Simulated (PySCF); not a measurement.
Gas-phase reaction: InHCl2 + NH3 + 2 Cl ⇌ InCl3.NH3 + HCl, at 1400 K and a standard pressure of 1 bar. Level: PBE0/def2-TZVP.

Energies from PySCF, thermal terms from the rigid-rotor harmonic-oscillator model, ideal gas at 1 bar. Open shells (unrestricted): Cl (multiplicity 2, electronic degeneracy 6); the rest are closed-shell singlets. Spin-orbit splitting is ignored; it lowers the true energy and changes the entropy of Cl. In: scalar-relativistic def2 core potential, no spin-orbit coupling. Adducts (InCl3.NH3) have no counterpoise correction, and HF, PBE, BLYP, B3LYP and PBE0 lack dispersion. InHCl2, InCl3.NH3: computed as isolated molecules; such fragments, hydroxides, amides, oligomers or adducts are transient or little studied in the gas. The harmonic model lacks anharmonicity and excited electronic states, which grow with temperature; levels with a mode under 35 cm⁻¹ are left out. Soft modes under 120 cm⁻¹ make the harmonic entropy rough for InHCl2, InCl3.NH3.

```json
[
 {"species": "InHCl2", "E (Ha)": "-1110.95597", "H(1400 K) − E (kJ/mol)": "120.6", "S°(1400 K) (J/mol/K)": "428.6"},
 {"species": "NH3", "E (Ha)": "-56.51312", "H(1400 K) − E (kJ/mol)": "155.7", "S°(1400 K) (J/mol/K)": "264.2"},
 {"species": "Cl", "E (Ha)": "-459.99741", "H(1400 K) − E (kJ/mol)": "29.1", "S°(1400 K) (J/mol/K)": "200.4"},
 {"species": "InCl3.NH3", "E (Ha)": "-1627.04044", "H(1400 K) − E (kJ/mol)": "296.6", "S°(1400 K) (J/mol/K)": "625.2"},
 {"species": "HCl", "E (Ha)": "-460.66440", "H(1400 K) − E (kJ/mol)": "60.4", "S°(1400 K) (J/mol/K)": "233.4"}
]
```
E: electronic energy; H − E holds the zero-point and thermal terms. 1 Ha = 2625.5 kJ/mol.

Work out ΔH°, ΔS°, ΔG° and log10 K from these numbers.

1. ΔE = 1×(-1627.04044) + 1×(-460.66440) − 1×(-1110.95597) − 1×(-56.51312) − 2×(-459.99741) = -0.24093 Ha = -632.6 kJ.
2. Δ(H − E) = 1×(296.6) + 1×(60.4) − 1×(120.6) − 1×(155.7) − 2×(29.1) = 22.5 kJ, so ΔH° = -610.1 kJ.
3. ΔS° = 1×(625.2) + 1×(233.4) − 1×(428.6) − 1×(264.2) − 2×(200.4) = -235.0 J/K; the number of gas molecules changes by -2.
4. ΔG° = ΔH° − TΔS° = -610.1 − 1400×(-235.0)/1000 = -281.1 kJ.
5. log10 K = −ΔG°/(RT ln 10) = 10.49, with RT ln 10 = 26.80 kJ/mol; at standard pressures the products are favoured.
6. A shift of 10 kJ in ΔE would move log10 K by 0.37 here.
For scale, ΔH°(298 K) is -619 kJ at this level, -635 kJ at ωB97M-V/def2-TZVP†, and runs from -725 to -473 kJ over the 16 levels computed († marks an energy on the PBE0/def2-TZVP geometry).
